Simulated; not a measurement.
`N[SiH2]CBS` + `N[SiH2][SiH2][SeH]` → `SB[SiH2][SeH]` + `N[SiH2]C[SiH2]N`  (redistribution)

Computed with an electronic-structure code on PBE0-D4/def2-TZVP structures; ΔE is electronic, products minus reactants. CBS: MP2 limit from def2 TZ/QZ plus the TZ coupled-cluster correction, frozen cores. For Se outer-core shells are correlated without core-valence functions, which leaves a few kJ/mol of doubt a bond. Scalar relativity is left out up to krypton. Each species was taken in one conformer, which may not be the lowest.

```json
{"level": "MP2/def2-TZVPP", "ΔE (kJ/mol)": "15.9"}
{"level": "CCSD(T)/def2-TZVPP", "ΔE (kJ/mol)": "15.8"}
{"level": "HF/def2-QZVPP", "ΔE (kJ/mol)": "20.0"}
{"level": "SCS-MP2/def2-QZVPP", "ΔE (kJ/mol)": "16.0"}
```

(1) What does CCSD(T)/CBS give? (Estimate.)

Largest T1 diagnostic among the species: 0.013.

Answers

(1) Computed: +17.0 kJ/mol. The listed levels differ from it by -1.1, -1.2, 3.0, -1.0 kJ/mol.

In def2-TZVPP, CCSD(T) changes the Hartree–Fock value by −3.9 kJ/mol (the triples alone add −0.5 kJ/mol) and MP2 changes it by −3.9 kJ/mol.

CCSD(T)/CBS has its own doubt, a few kJ/mol and more with outer-core shells, so smaller differences from it don't rank the levels.

Wall times of runs on species here (9 to 15 atoms): PBE0-D4/def2-TZVPP single point (4 runs), 1.7 to 4.5 s each on 2 to 4 threads, plus one NVIDIA H100 GPU for one of the runs; PBE0-D4/def2-TZVP vibrational analysis, 1.9 min on 4 threads. They ran on various AMD EPYC, Arm Neoverse and Intel Xeon processors. The hosts and some GPUs were shared, and the program was a development build.
